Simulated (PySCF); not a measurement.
**Unknown compound**

Molecular formula: C₅H₁₀ClNSi₂. Simulated spectra:

1H NMR (600 MHz, computed): δ 6.86 (br s, 1H), 6.59 (br s, 1H), 4.36 (s, 2H), 0.64 (s, 6H).

13C{1H} NMR (computed): δ 156.5, 124.5, 124.4, 6.4 (2C).

Computed data (PySCF 2.14): shieldings: GIAO PBE0/pcSseg-1, geometry from GFN2-xTB. One conformer, non-relativistic Hamiltonian, averaged over atoms made equivalent by symmetry, fast rotation or ring inversion, isolated molecule.

Referencing at the same level of theory: 1H (σ = 31.72 ppm), 13C (σ = 186.93 ppm) vs TMS.

**Question.** Which candidate is it?
A. C=C[C@@]([SiH3])(C#N)[C@@H]([SiH3])Cl
B. N#C[C@@H]1[C@H](Cl)C[C@@H]1[SiH2][SiH3]
C. C#C[Si@](Cl)([SiH2]N)C(=C)C
D. C=C(C#N)[SiH2][Si](C)(C)Cl
E. N#C[Si@@H]1CC[C@@H](Cl)[SiH2]C1
F. C=C[C@@]([SiH3])(C#N)[C@H]([SiH3])Cl

**Answer.** D. 

The formula gives 3 degrees of unsaturation (no ring in the answer). 4 carbon signals for 5 carbons: some carbons are equivalent by symmetry or fast rotation. Carbon types of the structure: 2 × C, 1 × CH2, 2 × CH3, leaving 2 H on heteroatoms. δC 156.5: terminal =CH2 carbon; as expected for a trigonal carbon in a double bond. δC 124.5: nitrile carbon; C≡N carbons fall here, among the sp2 signals but without a proton. δC 124.4: fully substituted alkene carbon; an sp2 carbon of a C=C bond. δC 6.4: methyl carbon bonded to Si; an electropositive neighbour leaves it electron-rich and shielded. δH 0.64: hydrogen on a methyl carbon bonded to Si; an electropositive neighbour shields it, as in TMS itself.

The others: C#C[Si@](Cl)([SiH2]N)C(=C)C would give 5 carbon signals, not 4; C=C[C@@]([SiH3])(C#N)[C@H]([SiH3])Cl would give 5 carbon signals, not 4; N#C[Si@@H]1CC[C@@H](Cl)[SiH2]C1 would give 5 carbon signals, not 4; N#C[C@@H]1[C@H](Cl)C[C@@H]1[SiH2][SiH3] would give 5 carbon signals, not 4; C=C[C@@]([SiH3])(C#N)[C@@H]([SiH3])Cl would give 5 carbon signals, not 4.

Shifts are as computed. Against solution values, carbons near 30 ppm lie about +3 ppm off and those near 130 ppm about +5 ppm. Of 1309 compounds with measured shifts, 239 miss one by over three times the rms of a fit or turn the order of signals round; such compounds aren't used in these exercises. No couplings were computed; multiplicities are counted from neighbouring protons, with m where these are inequivalent, close in shift, in a saturated or five-membered ring or joined by F or P, and br s for small geminal =CH2 splittings.

Timing: 6 timed runs behind this (PBE0/pcSseg-1 NMR shielding; inputs of 19 atoms) took 69 s to 1.9 min of wall time each (median 1.7 min), on one thread of Arm Neoverse N1 or Arm Neoverse V1. The hosts were shared with other jobs, which can slow a run.
